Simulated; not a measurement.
All-electron atom: Co in [Ar] 3d7 4s2 (the NIST ground configuration).

All-electron calculation, non-relativistic Kohn-Sham, TPSS, spin-polarised, spherical densities, point nucleus; open shells are filled with parallel spins first; meta-GGA in the generalised Kohn-Sham scheme. Program: a radial shooting solver on a logarithmic mesh with Libxc functionals.

Energy parts (eV):
| part | energy |
|---|---|
| total | -37626.174 |
| kinetic | 37597.493 |
| electron-nucleus | -89653.446 |
| Hartree | 16040.108 |
| exchange-correlation | -1610.329 |

Orbitals (lengths in bohr, moments of r in powers of bohr; <r^-3> diverges for s and p1/2):
| orbital | occ. | eigenvalue (eV) | <r^-3> | <r> |
|---|---|---|---|---|
| 1s up | 1 | -7530.644 | - | 0.05687 |
| 1s down | 1 | -7530.645 | - | 0.05687 |
| 2s up | 1 | -886.4512 | - | 0.2585 |
| 2s down | 1 | -885.0173 | - | 0.2582 |
| 2p up | 3 | -768.1048 | 526.7 | 0.2263 |
| 2p down | 3 | -766.9551 | 527.8 | 0.2261 |
| 3s up | 1 | -102.4863 | - | 0.7818 |
| 3s down | 1 | -99.0534 | - | 0.7840 |
| 3p up | 3 | -67.0873 | 65.86 | 0.8187 |
| 3p down | 3 | -63.6832 | 65.11 | 0.8228 |
| 3d up | 5 | -9.7284 | 6.020 | 1.041 |
| 3d down | 2 | -6.6838 | 5.683 | 1.108 |
| 4s up | 1 | -5.6110 | - | 2.873 |
| 4s down | 1 | -5.0497 | - | 3.004 |

The highest occupied level is 4s down at -5.050 eV. The spin density at the nucleus is 0.156 e/bohr^3 (1s -0.013, 2s -1.215, 3s 0.669, 4s 0.715), a Fermi contact field of 8.17 T. The electron density at the nucleus is 1.338e+04 e/bohr^3. Spin moment in Bohr magnetons: 3. For comparison, the ionisation energy in NIST's Atomic Spectra Database is 7.881 eV (measured). In exact Kohn-Sham theory the highest level is minus the ionisation energy, but local and semilocal functionals leave it too shallow, through self-interaction and a potential that decays too fast; potentials with the right tail come closer. Virial ratio -V/T = 2.00076. The density falls to 0.001 e/bohr^3 at r = 4.40 bohr.

The calculation behind this took 0.22 s (wall time) on one thread (processor not recorded).
